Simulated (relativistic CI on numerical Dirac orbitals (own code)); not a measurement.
**Radial parameters of At29+**

Computed by Dirac-Coulomb-Breit CI, KLI orbitals optimised for each configuration, QED by a radiative potential, unscaled Slater integrals (own radial code, finite nucleus).

Slater integrals F^k, G^k are unscaled and averaged over j, outside the closed core [Ar] 3d10; ζ comes from projecting the Hamiltonian with its Breit term on Σ l·s of the shell.

- 4s²4p⁶4d¹⁰4f¹⁰: F^2(4f,4f) = 276240, F^4(4f,4f) = 179340, F^6(4f,4f) = 130910, ζ(4f) = 16730 cm⁻¹; <r>(4f) = 0.3761, <r^2>(4f) = 0.1631 (bohr units).
- 4s²4p⁶4d¹⁰4f⁹5s: F^2(4f,4f) = 278860, F^4(4f,4f) = 181150, F^6(4f,4f) = 132260, ζ(4f) = 17081, G^3(4f,5s) = 39842 cm⁻¹; <r>(4f) = 0.3731, <r^2>(4f) = 0.1605, <r>(5s) = 0.6728, <r^2>(5s) = 0.5044 (bohr units).
- 4s²4p⁶4d⁹4f¹¹: ζ(4d) = 95980, F^2(4f,4f) = 275860, F^4(4f,4f) = 179080, F^6(4f,4f) = 130710, F^2(4d,4f) = 257440, F^4(4d,4f) = 167440, G^1(4d,4f) = 278290, G^3(4d,4f) = 186840, G^5(4d,4f) = 135740, ζ(4f) = 16605 cm⁻¹; <r>(4d) = 0.3869, <r^2>(4d) = 0.1716, <r>(4f) = 0.3765, <r^2>(4f) = 0.1635 (bohr units).

Averages of the first 10 configurations, taken without configuration mixing, which lowers the lowest level and can move excited configurations by several eV; other configurations of the list can lie among them:

| Configuration | Parity | States | Average energy above the lowest level (eV) |
| --- | --- | --- | --- |
| 4s²4p⁶4d¹⁰4f¹⁰ | even | 1001 | 23.9 |
| 4s²4p⁶4d¹⁰4f⁹5s | odd | 4004 | 163.8 |
| 4s²4p⁶4d⁹4f¹¹ | odd | 3640 | 330.7 |
| 4s²4p⁶4d¹⁰4f⁸5s² | even | 3003 | 315.2 |
| 4s²4p⁶4d⁸4f¹² | even | 4095 | 640.0 |
| 4s²4p⁵4d¹⁰4f¹¹ | even | 2184 | 628.2 |
| 4s4p⁶4d¹⁰4f¹¹ | odd | 728 | 872.2 |
| 4s²4p⁶4d¹⁰4f⁹6s | odd | 4004 | 525.2 |
| 4s²4p⁴4d¹⁰4f¹² | even | 1365 | 1233.1 |
| 4p⁶4d¹⁰4f¹² | even | 91 | 1723.5 |

Run time: the run behind this took 2.7 s (wall time) on one thread (processor not recorded).
